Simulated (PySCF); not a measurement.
Al(F)(OH)2(OH2) (AlFH4O3), SMILES O.[OH][Al]([OH])[F] (of its parts, which are bonded in the computed structure), neutral, multiplicity 1.

Geometry: B3LYP-D3(BJ)/def2-SVP. The structure was generated by enumeration; whether it is a known compound was not checked. Other conformers were not sampled.

All values below come from PySCF with PBE/def2-TZVP.

Gas-phase values at a fixed geometry.

```yaml
total_energy: -570.26531 hartree
highest_occupied_level: -6.84 eV
lowest_empty_level: -1.12 eV
orbital_gap: 5.72 eV
dipole_moment: 2.42 D
quadrupole, principal values (traceless, Buckingham form, about the centre of nuclear charge): -13.10, 2.95, 10.15 D·Å
mean_static_polarisability: 36.8 bohr³ (5.45 Å³)
polarisability_principal_values: 33.6, 37.6, 39.0 bohr³
```
